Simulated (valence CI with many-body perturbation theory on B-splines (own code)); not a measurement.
## Level structure of Rg72+

Level of theory: configuration interaction combined with many-body perturbation theory (CI+MBPT): three valence electrons over a frozen Dirac-Fock core [Kr], radial functions for each j: 7 s, 7 p, 8 d, 6 f, 4 g, 1 h, with the one-electron correlation potential Σ1, the two-electron term Σ2, the three-electron term Σ3, Breit, model QED; selected CI, second order for the rest, scaled by the run's own slope (own B-spline code, finite nucleus).

No measured spectrum was set against this ion. As an estimate, large intervals hold to a few tenths of a per cent, small ones and those within an open d or f shell to about a per cent. The list stops below the first excitations out of the core. Only levels of the ground parity were solved; by the run's estimate the other parity begins above the list, which can be wrong where configurations are misplaced. The start configuration was taken from a lighter ion of the sequence.

Levels 1 to 7 of 7, with energies above the lowest level, (4d3/2^3) J=3/2. "Leading %" is the weight of the configuration and term that name the level; weights of strongly mixed levels are sums over their largest components and can fall short, so below about 35 % the name and the second component can differ from the true leading terms, or belong to a minority configuration. In the jj column 3d3/2^4 stands for four electrons in 3d with j = 3/2. Lifetimes count E1, E2, E3, M1 and M2 decay at the calculated energies, and are blank where another channel may lead or the interval is too uncertain; long ones can be off by a factor of two.

```tsv
No.	Configuration	Term	J	E (eV)	Leading %	Lifetime	g	Leading jj
1	4d3	2D	3/2	0.00	44		0.765	4d3/2^3 (100 %)
2	4d3	4F	5/2	147.04	77	29.0 ns	1.059	4d3/2^2 4d5/2 (100 %)
3	4d3	4P	3/2	150.66	38	37.6 ns	1.142	4d3/2^2 4d5/2 (100 %)
4	4d3	2H	9/2	154.02	51		1.015	4d3/2^2 4d5/2 (100 %)
5	4d3	2G	7/2	154.62	51	14.3 μs	1.024	4d3/2^2 4d5/2 (100 %)
6	4d3	4P	1/2	154.63	55	102 ns	1.753	4d3/2^2 4d5/2 (100 %)
7	4d3	2D	5/2	171.72	54	516 ns	1.186	4d3/2^2 4d5/2 (100 %)
```

The ionisation energy to 4d2 3F_2 of the next ion comes out as 5542.6 eV. All 7 levels together are meant to be complete up to 247.45 eV.

The calculation behind this took 40 s of wall time on one thread of Arm Neoverse V1. The host was shared, so the time is rough.
